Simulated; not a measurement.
The californium ion Cf46+, configuration [Kr] 4d10 4f6 (the NIST ground configuration). All-electron calculation, non-relativistic Kohn-Sham, PBE, spin-polarised, spherical densities, point nucleus; open shells are filled with parallel spins first (spin-orbit coupling, left out, can overturn this in heavy ions); relativity is left out, which matters for an element this heavy. Program: a radial shooting solver on a logarithmic mesh with Libxc functionals.

X-ray form factor f0, the Fourier transform of the density (f0(0) = 52):

sin(theta)/lambda (1/angstrom),f0 (electrons)
0.05,51.946
0.1,51.784
0.15,51.516
0.2,51.144
0.25,50.672
0.3,50.103
0.4,48.697
0.5,46.973
0.6,44.988
0.8,40.483
1,35.680
1.25,29.922
1.5,24.972
2,18.194

The calculation behind this took 0.18 s (wall time) on one thread (processor not recorded).
